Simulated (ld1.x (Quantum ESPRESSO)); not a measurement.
## Logarithmic derivatives: U, TM

uranium (U), norm-conserving Troullier–Martins (Kleinman–Bylander form), made with ld1.x (Quantum ESPRESSO) 7.5 (PBE, fully relativistic). Core [Xe] 4f14 5d10 6s2, reference 5f3 6p6 6d1 7s2 7p0. Waves: 7s (bound): rc 3.80 bohr; 6p (bound): rc 2.90 bohr; 6d (bound): rc 3.35 bohr; 5f (bound): rc 1.60 bohr. Local part: the f channel. Core correction: none.

Open shells are filled in proportion to 2j + 1 (rel_dist='average').

The phase is arctan(r·u′/u) with u = r·R(r), unwrapped; energies in Ry, scanned from -4 to 5 Ry. A pole is an energy at which the radial function vanishes at the test radius. The pseudo phase is shifted by a multiple of π to meet the all-electron one at the reference energy, and phase errors are pseudo minus all-electron; the curves can meet again beyond the range given. Levels narrower than the energy grid can be missing from the lists of poles.

Question: For each channel, where are the poles, and over which energies does the pseudopotential scatter like the atom?

Answer:

```csv
channel,radius (bohr),reference energy (Ry),"poles, all-electron","poles, pseudo",unbroken range about the reference energy with phases within 0.05 rad,phase error 1 Ry above the reference energy (rad)
s,4.09,-0.31,"-3.48, 0.45, 4.27","0.41, 2.51",-3.5 to 0.9,-0.026
p1/2,4.09,-2.20,"-2.18, 1.07","-2.18, 1.05, 4.82",below 2.3,-0.000
p3/2,4.09,-1.55,"-1.52, 1.51","-1.52, 1.42",below 0.1,-0.002
d3/2,4.09,-0.19,"0.07, 2.87","-0.81, 0.07, 2.93",-0.8 to 1.0,+0.015
d5/2,4.09,-0.16,"0.15, 2.99","-1.43, 0.15, 3.01",-1.4 to 1.2,+0.006
f5/2,4.09,-0.27,"-0.25, 1.94","-0.21, 1.97",not even at the reference energy,-3.089
f7/2,4.09,-0.21,"-0.18, 1.98","-0.21, 1.97",not even at the reference energy,-0.034
```

Note: ghost states, extra bound levels that the all-electron valence spectrum of the same l lacks: s at -351.2 eV, p3/2 at -93.7 eV, s at -85.5 eV, p1/2 at -62.0 eV, d5/2 at -19.5 eV and 1 more. A true bound ghost makes a file unfit for plane-wave use. The potential misses its own reference levels by up to 0.5 eV.

Phases in the d5/2 channel:

```csv
E (Ry),all-electron,pseudo
-4.00,1.446,4.588
-3.76,1.442,4.584
-3.52,1.438,4.580
-3.28,1.433,4.574
-3.04,1.427,4.569
-2.80,1.421,4.562
-2.56,1.413,4.555
-2.32,1.405,4.546
-2.08,1.394,4.536
-1.84,1.382,4.523
-1.60,1.366,4.507
-1.36,1.345,1.347
-1.12,1.315,1.316
-0.88,1.268,1.268
-0.64,1.176,1.177
-0.40,0.884,0.885
-0.16,-0.857,-0.857
0.08,-1.511,-1.511
0.32,-1.669,-1.668
0.56,-1.773,-1.770
0.80,-1.895,-1.890
1.04,-2.125,-2.110
1.28,-2.806,-2.751
1.52,-3.937,-3.896
1.76,-4.353,-4.339
2.00,-4.508,-4.501
2.24,-4.589,-4.585
2.48,-4.641,-4.638
2.72,-4.678,-4.676
2.96,-4.708,-4.707
3.20,-4.735,-4.734
3.44,-4.761,-4.760
3.68,-4.789,-4.788
3.92,-4.822,-4.821
4.16,-4.864,-4.864
4.40,-4.929,-4.931
4.64,-5.049,-5.060
4.88,-5.371,-5.429
```

The phases are scanned on a grid, which can step over a narrow ghost, so a range of agreement may be shorter than given.

Time and hardware: the run behind this took 5.9 s (wall time) on one thread (processor not recorded).
